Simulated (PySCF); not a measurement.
Two species compared at the same levels of theory.

First species: C9H9N.
SMILES: `CCCCC#CC#CC#N`

Second species: C9H9N.
Z-matrix (Å and degrees, PBE0-D3(BJ)/def2-SVP geometry), rows numbered from 1:
```
C 
C   1  1.3425
C   2  1.4462  1  123.81
C   3  1.3484  2  124.20  1   179.97
C   4  1.4620  3  123.74  2  -179.96
C   5  1.4050  4  120.19  3  -179.97
C   6  1.3901  5  119.22  4  -179.98
C   7  1.3920  6  118.80  5    -0.03
C   8  1.3976  7  117.87  6     0.01
N   9  1.3237  8  123.76  7     0.00
H   1  1.0943  2  120.98  3     0.03
H   1  1.0924  2  121.69  3  -179.97
H   2  1.0969  1  119.36  3   179.97
H   3  1.0957  2  118.39  1    -0.01
H   4  1.0953  3  119.74  2     0.01
H   6  1.0924  5  119.85  4     0.00
H   7  1.0929  6  120.43  5   179.98
H   8  1.0917  7  121.59  6  -179.98
H   9  1.0968  8  119.92  7  -179.98
```

Levels: CAM-B3LYP/def2-SVPD for dipole moment, HOMO energy, LUMO energy, HOMO–LUMO gap, static isotropic polarisability and electronic spatial extent ⟨r²⟩ about the centre of nuclear charge; TDDFT CAM-B3LYP/def2-SVPD for lowest singlet excitation; TDA CAM-B3LYP/def2-SVPD for lowest triplet excitation (Tamm–Dancoff); ΔSCF CAM-B3LYP/def2-SVPD for vertical ionisation energy and vertical electron affinity; PBE0-D3(BJ)/def2-SVP for rotational constant A and rotational constant C. Geometries: PBE0-D3(BJ)/def2-SVP. Each species is one conformer at its optimised geometry, gas phase, non-relativistic unless stated. Electronic properties by PySCF.

Dipoles, sizes and rotational constants follow the conformer. The torsions of the flexible species, by atom-mapped SMILES:
- `[CH3:1][CH2:2][CH2:3][CH2:4][C:5]#[C:6][C:7]#[C:8][C:9]#[N:10]`: C1–C2–C3–C4 180°, C2–C3–C4–C5 180°
- `[CH2:1]=[CH:2]/[CH:3]=[CH:4]/[c:5]1[cH:6][cH:7][cH:8][cH:9][n:10]1`: C1–C2–C3–C4 180°, C3–C4–C5–C6 180°

| property | column X | column Y |
| --- | --- | --- |
| dipole moment | 6.91 D | 1.76 D |
| HOMO energy | -8.91 eV | -7.40 eV |
| LUMO energy | -1.05 eV | -0.70 eV |
| HOMO–LUMO gap | 7.86 eV | 6.70 eV |
| lowest singlet excitation | 3.91 eV | 4.39 eV |
| lowest triplet excitation (Tamm–Dancoff) | 3.19 eV | 2.57 eV |
| static isotropic polarisability | 132.8 au | 131.7 au |
| vertical ionisation energy | 9.61 eV | 7.96 eV |
| vertical electron affinity | 0.37 eV | 0.18 eV |
| electronic spatial extent ⟨r²⟩ about the centre of nuclear charge | 3621 bohr² | 1999 bohr² |
| rotational constant A | 7.511 GHz | 4.775 GHz |
| rotational constant C | 0.285 GHz | 0.546 GHz |

**Question.** Which column belongs to which species?

**Answer.** Column X is the first species and column Y the second. The first has 19 atoms and 70 electrons, the second 19 and 70.

**Question.** How does each property change from the first species to the second?

**Answer.** dipole moment -5.15 D; HOMO energy +1.51 eV; LUMO energy +0.35 eV; HOMO–LUMO gap -1.16 eV; lowest singlet excitation +0.48 eV; lowest triplet excitation (Tamm–Dancoff) -0.62 eV; static isotropic polarisability -1.1 au; vertical ionisation energy -1.65 eV; vertical electron affinity -0.19 eV; electronic spatial extent ⟨r²⟩ about the centre of nuclear charge -1622 bohr²; rotational constant A -2.736 GHz; rotational constant C +0.261 GHz.

On the first: A dipole of 6.91 D is allowed in Cs, and pure rotational transitions are dipole-allowed. The principal polarisabilities are 75.3, 82.5 and 240.7 au; their mean is the isotropic value.

On the second: No computed singlet falls in the visible range (750 to 380 nm, 1.65 to 3.26 eV); S1 lies 1.13 eV above its blue end. S1 lies 2.31 eV below the HOMO–LUMO gap; its leading configuration is HOMO→LUMO, weight 0.91.

Wall-clock times with 19 atoms in the input: PBE0-D3(BJ)/def2-SVP geometry optimisation (2 runs), 76 s to 1.7 min each; TDDFT CAM-B3LYP/def2-SVPD (2 runs), 4 to 9 min each. They ran on one thread (processor not recorded). This isn't a like-for-like benchmark.
